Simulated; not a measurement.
Cu(PMe3)(SMe) (C₄H₁₂CuPS). Charge 0, multiplicity 1. Geometry r2SCAN-D4/def2-SVP.

Cartesian coordinates in Å:
```
C -0.587 -2.178 1.298
C -1.681 -0.934 -1.044
C 1.108 -1.583 -0.939
C 1.015 4.014 0.337
Cu 0.195 1.091 0.929
P -0.231 -0.849 0.082
S 0.613 2.997 1.815
H -0.792 -3.137 0.794
H -1.459 -1.894 1.907
H 0.273 -2.298 1.972
H -2.584 -0.616 -0.501
H -1.531 -0.240 -1.886
H -1.830 -1.953 -1.436
H 1.341 -0.908 -1.777
H 2.017 -1.688 -0.327
H 0.820 -2.570 -1.337
H 1.893 3.631 -0.207
H 1.252 5.032 0.682
H 0.168 4.085 -0.363
```

No other spin state of charge 0 was run.

Estimate the orbital energies around the gap (eV) with PBE-D4/def2-SVP, BLYP-D4/def2-TZVP, r2SCAN-D4/def2-TZVP, PBE0-D4/def2-SVP, PBE0-D4/def2-TZVP.


```tsv
orbital	PBE-D4/def2-SVP	BLYP-D4/def2-TZVP	r2SCAN-D4/def2-TZVP	PBE0-D4/def2-SVP	PBE0-D4/def2-TZVP
HOMO−13	-10.03	-10.01	-10.49	-11.66	-11.68
HOMO−12	-9.20	-9.24	-9.75	-10.70	-10.83
HOMO−11	-9.08	-9.12	-9.62	-10.60	-10.71
HOMO−10	-8.93	-8.84	-9.28	-10.39	-10.36
HOMO−9	-8.91	-8.81	-9.26	-10.37	-10.34
HOMO−8	-8.18	-8.22	-8.64	-9.61	-9.76
HOMO−7	-7.40	-7.40	-7.84	-8.67	-8.84
HOMO−6	-5.84	-6.12	-6.38	-7.75	-8.07
HOMO−5	-5.71	-5.93	-6.18	-7.46	-7.77
HOMO−4	-5.45	-5.65	-5.89	-7.39	-7.77
HOMO−3	-5.18	-5.60	-5.84	-7.38	-7.71
HOMO−2	-5.18	-5.59	-5.84	-6.97	-7.18
HOMO−1	-4.56	-4.72	-4.98	-5.60	-5.87
HOMO	-3.62	-3.82	-4.15	-4.69	-5.00
LUMO	-0.53	-0.92	-0.80	0.32	-0.20
LUMO+1	-0.32	-0.66	-0.56	0.44	0.02
LUMO+2	-0.25	-0.46	0.05	0.50	0.20
LUMO+3	0.69	0.27	0.86	1.52	1.05
LUMO+4	1.37	0.89	1.33	2.31	1.73
LUMO+5	1.47	0.95	1.53	2.40	1.82
```

Wall time of the runs with 19 atoms in the input: PBE-D4/def2-SVP single point, 3.3 s; PBE0-D4/def2-SVP single point, 4.6 s; BLYP-D4/def2-TZVP single point, 6.5 s; r2SCAN-D4/def2-TZVP single point, 12 s; PBE0-D4/def2-TZVP single point, 14 s. They ran on 4 threads of Arm Neoverse V1. Launch command: `dft run in.yaml --threads 4 --pin off --events-out ev --progress --plain --max-ram 4787MiB`. This isn't a like-for-like benchmark. The hosts were shared, and the program was a development build.
